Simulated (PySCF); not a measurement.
C5H7FO2 (SMILES C=C(F)C(=O)OCC), singlet, geometry from GFN2-xTB; HF/6-31G run with PySCF.

Starting point, a job that works:

Here is a job for PySCF.
```python
from pyscf import gto, scf

mol = gto.M(
    atom='''
C     2.81484351    0.10214238    0.20729221
C     1.57603227    0.33824942   -0.19638991
F     1.31769639    1.20613037   -1.19065490
C     0.37459893   -0.31786650    0.39606849
O     0.43945284   -1.11979645    1.29496247
O    -0.74744258    0.08674685   -0.18163158
C    -1.96191225   -0.48166286    0.31183832
C    -3.11708435    0.10709106   -0.47434626
H     2.97996800   -0.59826716    1.00475553
H     3.66018044    0.59226715   -0.24122343
H    -1.91089698   -1.57044941    0.19851780
H    -2.04567103   -0.25597186    1.38092592
H    -3.13956817    1.18668293   -0.35415745
H    -3.00546371   -0.12126394   -1.53069104
H    -4.05276683   -0.31149520   -0.11565748
''',
    basis='6-31g',
    verbose=4,
)

mf = scf.RHF(mol)
mf.kernel()
```

It converges to -442.37651 Eh.

Edit:
```diff
     basis='6-31g',
+    max_memory=4,
 )
```

Task: What happens when this is run?

Result: max_memory was typed in GB, but PySCF reads MB. The program accepts it and gives the same energy as the correct input, -442.37651 Eh, but with so little memory allowed the run takes several times longer (a rough timing, on shared cores).

Edit:
```diff
-H     2.97996800   -0.59826716    1.00475553
+H     2.83961218   -0.00291905    0.32691171
```

Task: Predict the outcome of the edited job.

Result: Atom 9 was placed far too close to atom 1. The run ends without an error, but with the wrong result: -432.18380 Eh against -442.37651 Eh for the correct input (10.19 Eh). Signs: nuclear repulsion 394.05 Eh in place of 375.79 Eh.

Edit:
```diff
 ''',
-    basis='6-31g',
+    basis='6-3g1',
 )
```

Task: What happens when this is run?

Result: The basis name is misspelt as 6-3g1. The program stops before any SCF cycle: `pyscf.lib.exceptions.BasisNotFoundError: 6-3g1`.

Edit:
```diff
-C    -1.96191225   -0.48166286    0.31183832
+Cc    -1.96191225   -0.48166286    0.31183832
```

Task: What does the program do after this edit?

Result: The element symbol of atom 7 was typed as Cc. The program stops before any SCF cycle: `RuntimeError: Unsupported atom symbol CC`.
